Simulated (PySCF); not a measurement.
C₄H₆ClF, SMILES C[C@]1(F)C[C@H]1Cl.

Geometry optimised at B3LYP-D3(BJ)/def2-SVP. The structure was generated by enumeration; whether it is a known compound was not checked.

Two levels are set side by side: PBE/def2-TZVP (PySCF) and ωB97X/def2-TZVP (PySCF). Same geometry, gas phase. Differences are taken from unrounded values.

```tsv
quantity	PBE
orbital gap (eV)	5.80
highest occupied level (eV)	-6.41
lowest empty level (eV)	-0.61
dipole moment (D)	2.81
mean polarisability (bohr³)	60.6
```

### Question
These are the PBE values. What does ωB97X give? (The exact figures need the calculation; the answer reports its results.)

### Answer

```tsv
quantity	ωB97X	PBE minus ωB97X
orbital gap (eV)	13.01	-7.21
highest occupied level (eV)	-10.17	3.76
lowest empty level (eV)	2.84	-3.45
dipole moment (D)	3.02	-0.21
mean polarisability (bohr³)	58.0	2.7
```

Without exact exchange PBE keeps part of each electron's self-repulsion, which lifts occupied levels and narrows the gap. Loosely held outer electrons make PBE densities more polarisable. Differences between two approximate levels are no errors against the true value.

Rough cost on one machine, each run with all the roots and properties that it gave: ωB97X against PBE within a factor of 2.
